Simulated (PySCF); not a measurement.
C₂H₄FNOSi. Atoms are numbered in the order given.

```xyz
10

O      2.8829    -1.1996    -0.4389
C      1.9491    -0.5575    -0.1437
N      0.9975     0.1004     0.1720
Si    -0.4176     1.0312     0.4810
C     -1.9454    -0.0841     0.3447
F     -2.0718    -0.5481    -0.9588
H     -0.3451     1.5842     1.8615
H     -0.5038     2.1268    -0.5185
H     -1.8677    -0.9474     1.0308
H     -2.8586     0.4759     0.6219
```
Charge 0, spin multiplicity 1.

The structure is a stationary point at B3LYP-D3(BJ)/def2-SVP. The structure was generated by enumeration, and PubChem lists no compound with its InChIKey, so it may never have been made. Other conformers were not sampled.

Computed with PBE/def2-TZVP in PySCF.

ESP charges are fitted to the potential on shells at 1.4 to 2.0 van der Waals radii. Atomic charges (e):

| atom | meta-Löwdin | ESP fit |
|---|---|---|
| O1 | [?] | -0.34 |
| C2 | 0.45 | 0.52 |
| N3 | -0.47 | -0.36 |
| Si4 | [?] | 0.35 |
| C5 | -0.16 | -0.07 |
| F6 | [?] | -0.18 |
| H7 | [?] | -0.07 |
| H8 | [?] | -0.05 |
| H9 | 0.13 | 0.10 |
| H10 | 0.13 | 0.10 |

Complete the blanks. (Estimate from the structure and the level; the computed values follow.)


- O1, meta-Löwdin: -0.33
- Si4, meta-Löwdin: 0.72
- F6, meta-Löwdin: -0.30
- H7, meta-Löwdin: -0.09
- H8, meta-Löwdin: -0.08

Computed Mayer and Wiberg (Löwdin basis) orders of the bonds:
| bond | Mayer | Wiberg |
|---|---|---|
| O1–C2 | 2.13 | 2.84 |
| C2–N3 | 2.01 | 2.48 |
| N3–Si4 | 1.13 | 1.32 |
| Si4–C5 | 0.99 | 1.15 |
| C5–F6 | 1.00 | 1.67 |
| Si4–H7 | 0.91 | 0.91 |
| Si4–H8 | 0.93 | 0.91 |
| C5–H9 | 0.93 | 0.89 |
| C5–H10 | 0.93 | 0.89 |
